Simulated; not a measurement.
The input:
Input:
```yaml
crystal:
  periodic: [false, false, false]
  atoms:
    - {symbol: C, position_ang: [-0.00695796, 0.00985104, -0.11037218]}
    - {symbol: O, position_ang: [-0.02341240, -0.02147629, 1.07634088]}
    - {symbol: O, position_ang: [0.09771270, -0.03387449, -1.21876599]}
    - {symbol: H, position_ang: [-0.55265466, 0.38369998, 1.80163397]}
basis:
  gaussian:
    orbitals: def2-SVP
hamiltonian:
  xc: hf
total_charge: 1
```

Problem. What is the computed total energy (HF/def2-SVP run with an electronic-structure code)?

Solution. -187.6996 Eh

Problem. Give the number of basis functions at the level HF/def2-SVP.

Solution. 47
